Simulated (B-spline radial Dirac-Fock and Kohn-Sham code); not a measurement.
Internal conversion coefficients of Po at 20 keV

Z = 84 (polonium), transition energy 20 keV. The computed values come from an atomic code on a B-spline grid: a Dirac-Hartree-Slater potential of the neutral atom with a Latter tail (no hole, which puts coefficients of high multipoles low close above an edge), finite nucleus with surface currents. The K shell is not open to conversion at this energy. Subshells that would emit electrons below 1 keV are left out.

The run's input, task.json:

```json
{"items": [{
  "Z": 84,
  "q": 0,
  "cfg": [[1, 0, 2], [2, 0, 2], [2, 1, 6], [3, 0, 2], [3, 1, 6], [3, 2, 10], [4, 0, 2], [4, 1, 6], [4, 2, 10], [4, 3, 14], [5, 0, 2], [5, 1, 6], [5, 2, 10], [6, 0, 2], [6, 1, 4]],
  "A": 209,
  "rrms": 5.5628,
  "do": "conversion",
  "gamma": [20],
  "edges": {"L1": 16939.0, "L2": 16244.0, "L3": 13814.0, "M1": 4149.0, "M2": 3854.0, "M3": 3302.0, "M4": 2798.0, "M5": 2683.0, "N1": 995.0, "N2": 851.0, "N3": 705.0, "N4": 500.0, "N5": 473.0, "N6": 184.0, "N7": 184.0, "O1": 177.0, "O2": 132.0, "O3": 104.0}
}]}
```

Launch: `python xray2_run.py task.json out`

| subshell | electron energy (keV) | E1 | E3 | E4 | M1 | M2 |
| --- | --- | --- | --- | --- | --- | --- |
| L1 | 3.06 | 1.01 | 4690 | 32700 | 167 | 22900 |
| L2 | 3.76 | 1.86 | 673000 | 1.41e+07 | 18.3 | 910 |
| L3 | 6.19 | 2.66 | 802000 | 2.26e+07 | 1.57 | 14000 |
| M1 | 15.85 | 0.272 | 2870 | 96100 | 39.2 | 6360 |
| M2 | 16.15 | 0.321 | 261000 | 1.58e+07 | 4.63 | 349 |
| M3 | 16.70 | 0.483 | 277000 | 1.55e+07 | 0.394 | 3950 |
| M4 | 17.20 | 0.151 | 40500 | 2.84e+07 | 0.0544 | 68.9 |
| M5 | 17.32 | 0.191 | 66300 | 3.48e+07 | 0.0295 | 4.14 |
| total |  | 7.37 | 2.34e+06 | 1.65e+08 | 246 | 52100 |

Q: For a pure M2 transition, what fraction of decays emits a photon?

A: 1/(1 + α) = 1.92e-05 with the total α = 52100; the total includes the outer subshells that are not listed.
